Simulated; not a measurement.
Neutral hydrogen, configuration 1s0.5 2s0.5 (fractional occupations, a model configuration). Method: Dirac Kohn-Sham, PBEsol, spin-unpolarised, spherical densities, finite nucleus; Gaussian nuclear charge, rms radius 0.8783 fm; computed with a radial shooting solver on a logarithmic mesh with Libxc functionals.

Normalised radial functions P(r) = r R(r) (large component), r in bohr:

r,1s1/2,2p3/2
0.1487,0.2692,0.0022
0.1816,0.3179,0.0032
0.22,0.3704,0.0047
0.2687,0.4304,0.0068
0.3282,0.4945,0.0098
0.4009,0.5604,0.0141
0.4858,0.6220,0.0199
0.5933,0.6797,0.0281
0.7247,0.7243,0.0392
0.8851,0.7486,0.0539
1.072,0.7459,0.0722
1.31,0.7106,0.0959
1.6,0.6405,0.1245
1.954,0.5400,0.1579
2.368,0.4256,0.1938
2.892,0.3029,0.2337
3.532,0.1929,0.2753
4.28,0.1126,0.3177
5.228,0.0556,0.3523
6.385,0.0229,0.3673
7.799,0.0076,0.3484
9.449,0.0020,0.2886
11.54,0.0004,0.2034
14.1,0.0000,0.1224
17.22,0.0000,0.0608
20.86,0.0000,0.0250
25.48,0.0000,0.0077

1s1/2: eigenvalue -10.286 eV, 0 radial nodes, <r> = 1.45 bohr, 90 % of the charge inside 2.58 bohr. 2p3/2 (empty): eigenvalue -0.896 eV, 0 radial nodes, <r> = 7.37 bohr, 90 % of the charge inside 11.5 bohr.

Time and hardware: the run behind this took 0.09 s on one thread (processor not recorded).
